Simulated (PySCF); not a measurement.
Isomers of C7H7OPS, from PBE0-D3(BJ)/def2-SVP geometry optimisation, gas phase (PySCF). One conformer each, no zero-point energy, no frequencies.

Problem. Which isomer lies lower at this level?
A. `[CH3:1][S:2][c:3]1[cH:4][cH:5][cH:6][p:7][c:8]1[CH:9]=[O:10]` with C1–S2–C3–C4 0°, P7–C8–C9–O10 1°: A = 1392, B = 856.7, C = 532.2 MHz, dipole 5.76 D
B. `[CH3:1][S:2][c:3]1[cH:4][cH:5][c:6]([CH:7]=[O:8])[p:9][cH:10]1` with C1–S2–C3–C4 -1°, C5–C6–C7–O8 179°: A = 2911, B = 506.2, C = 432.4 MHz, dipole 5.79 D

Solution. B. That is `CSc1ccc(C=O)pc1`, 3.4 kcal/mol below the other.

| SMILES | mapped SMILES | E (Eh) | relative (kcal/mol) | relative (kJ/mol) | dipole (D) |
| --- | --- | --- | --- | --- | --- |
| CSc1ccc(C=O)pc1 | [CH3:1][S:2][c:3]1[cH:4][cH:5][c:6]([CH:7]=[O:8])[p:9][cH:10]1 | -1084.57414 | 0.0 | 0.0 | 5.79 |
| CSc1cccpc1C=O | [CH3:1][S:2][c:3]1[cH:4][cH:5][cH:6][p:7][c:8]1[CH:9]=[O:10] | -1084.56878 | 3.4 | 14.1 | 5.76 |

Cost: of two timed runs behind this (PBE0-D3(BJ)/def2-SVP geometry optimisation; inputs of 17 atoms), the shorter took 3.1 min of wall time and the longer 3.3 min, on one thread of Arm Neoverse V1 or Arm Neoverse V2. The hosts were shared with other jobs, which can slow a run.
